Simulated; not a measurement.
Gas-phase electronic energies from the program, PBE0-D4/def2-TZVP geometries. CBS: MP2 limit from def2 TZ/QZ plus the TZ coupled-cluster correction, frozen cores. Functionals use def2-TZVPP. B3LYP here is the variant with VWN-RPA as its local correlation; programs differ in this. For Ge outer-core shells are correlated without core-valence functions, which leaves a few kJ/mol of doubt a bond. Scalar relativity is left out up to krypton. Each species was taken in one conformer, which may not be the lowest.

`BN(C)[SiH2]F` + `[OH][GeH3]` → `B[O][GeH3]` + `CN[SiH2]F`  (ligand exchange at a B–N bond)

| level | ΔE (eV) |
| --- | --- |
| ωB97X-V | -0.13 |
| B2PLYP | -0.15 |
| B3LYP | -0.17 |
| MP2/def2-TZVPP | -0.08 |
| SCS-MP2/def2-TZVPP | -0.12 |
| CCSD/def2-TZVPP | -0.12 |
| HF/def2-QZVPP | -0.26 |
| MP2/def2-QZVPP | -0.08 |

Task: What does CCSD(T)/CBS give? (Best estimate.)

Result: Computed: -0.09 eV. The listed levels differ from it by -0.04, -0.06, -0.08, 0.01, -0.03, -0.03, -0.17, 0.01 eV.

Largest T1 diagnostic among the species: 0.013.

The D4 term adds +0.04 eV with B3LYP and +0.02 eV with PBE0; it sums over pairs of atoms, weighted by their polarisabilities, and B3LYP, whose exchange is more repulsive, gets the larger term. In def2-TZVPP, CCSD(T) changes the Hartree–Fock value by +0.15 eV (the triples alone add +0.02 eV) and MP2 changes it by +0.17 eV.

CCSD(T)/CBS has its own doubt, a few kJ/mol and more with outer-core shells, so smaller differences from it don't rank the levels.

Wall-clock times of runs on species here (6 to 12 atoms): PBE0-D4/def2-TZVPP single point (4 runs), 0.4 to 3.2 s each; MP2/def2-QZVPP single point (3 runs), 19 to 24 s each; PBE0-D4/def2-TZVP relaxation (4 runs), 2.2 to 42 s each; PBE0-D4/def2-TZVP vibrational analysis (3 runs), 11 s to 3.2 min each. They ran on 2 to 4 threads of various AMD EPYC, Arm Neoverse and Intel Xeon processors (where recorded). Some hosts were shared with other jobs. The program was a development build.
